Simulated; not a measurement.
Question: The mean radii <r> (bohr) of the occupied orbitals of an atom or ion are listed with their occupations. Calculated with a radial shooting solver on a logarithmic mesh with Libxc functionals: scalar-relativistic Kohn-Sham, r2SCAN, spin-polarised, spherical densities, finite nucleus; meta-GGA in the generalised Kohn-Sham scheme; Fermi nuclear charge, rms radius of each element as measured or else 0.836 A^(1/3) + 0.57 fm.

orbital  occ.      <r>
1s down     1  0.01087
1s up       1  0.01087
2s up       1  0.04557
2s down     1  0.04557
2p up       3  0.04465
2p down     3  0.04465
3s up       1   0.1183
3s down     1   0.1183
3p up       3   0.1262
3p down     3   0.1262
3d up       5   0.1160
3d down     5   0.1160
4s up       1   0.2529
4s down     1   0.2529
4p up       3   0.2792
4p down     3   0.2792
4d up       5   0.2884
4d down     5   0.2884
4f up       7   0.2763
4f down     7   0.2763
5s up       1   0.5077
5s down     1   0.5077
5p up       3   0.5803
5p down     3   0.5804
5d up       5   0.6620
5d down     5   0.6620
6s up       1    1.089
6s down     1    1.080
6p up       3    1.384
6p down     3    1.361
5f up       7   0.8656
5f down     7   0.8575
7s up       1    2.909
7s down     1    3.198
6d up       4    2.288

Name the element and its charge. Open shells, if any, are filled with parallel spins first.

Answer: Z = 106, seaborgium, charge 0: Sg in [Rn] 5f14 6d4 7s2. The 1s radius gives Z: for a bare nucleus <r> = (2 gamma + 1)/(2Z) with gamma = sqrt(1 - (Z/c)^2), 0.0107 bohr for Z = 106, and screening makes it slightly larger (0.01087 here). The occupations add up to 106, and the charge is Z minus that.

Run time: the calculation behind this took 0.44 s on one thread (processor not recorded).
